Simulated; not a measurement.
Results of a calculation; reference values are marked as such.
Q: Np, configuration [Rn] 5f4 6d1 7s2 (the NIST ground configuration). Code: a radial shooting solver on a logarithmic mesh with Libxc functionals. Model: Dirac Kohn-Sham, LDA (Slater exchange, Perdew-Wang correlation), spin-unpolarised, spherical densities, point nucleus; open shells fill j = l - 1/2 first. Some entries of the table are withheld. Estimate them.

orbital  occ.  eigenvalue (eV)  <r^2> (bohr^2)
1s1/2       2        -118850.8       0.0002537
2s1/2       2              (1)        0.003732
2p1/2       2        -21499.32        0.002566
2p3/2       4        -17461.35        0.003731
3s1/2       2        -5645.911         0.02416
3p1/2       2        -5287.493         0.02168
3p3/2       4        -4354.511         0.02780
3d3/2       4        -3789.551             (2)
3d5/2       6        -3601.382             (3)
4s1/2       2        -1447.301          0.1118
4p1/2       2        -1285.556          0.1114
4p3/2       4        -1040.709          0.1389
4d3/2       4        -783.9060          0.1378
4d5/2       6        -739.0485          0.1465
4f5/2       6              (4)          0.1392
4f7/2       8              (5)          0.1435
5s1/2       2        -323.8633          0.4769
5p1/2       2        -260.4722             (6)
5p3/2       4        -201.3748             (7)
5d3/2       4        -108.8139          0.8150
5d5/2       6        -100.0420          0.8703
6s1/2       2         -49.5479           2.316
6p1/2       2         -31.1293           2.921
6p3/2       4         -21.5028           3.907
5f5/2       4          -4.4337             (8)
7s1/2       2          -4.4046           18.00
5f7/2       0          -3.4800             (9)
6d3/2       1          -2.6242           11.81
6d5/2       0          -2.1157           13.74

A: 
(1) 2s1/2 eigenvalue (eV): -22288.64
(2) 3d3/2 <r^2> (bohr^2): 0.02082
(3) 3d5/2 <r^2> (bohr^2): 0.02245
(4) 4f5/2 eigenvalue (eV): -401.0369
(5) 4f7/2 eigenvalue (eV): -389.2351
(6) 5p1/2 <r^2> (bohr^2): 0.5172
(7) 5p3/2 <r^2> (bohr^2): 0.6457
(8) 5f5/2 <r^2> (bohr^2): 2.485
(9) 5f7/2 <r^2> (bohr^2): 2.707

Cost: the run behind this took 0.3 s of wall time on one thread (processor not recorded).
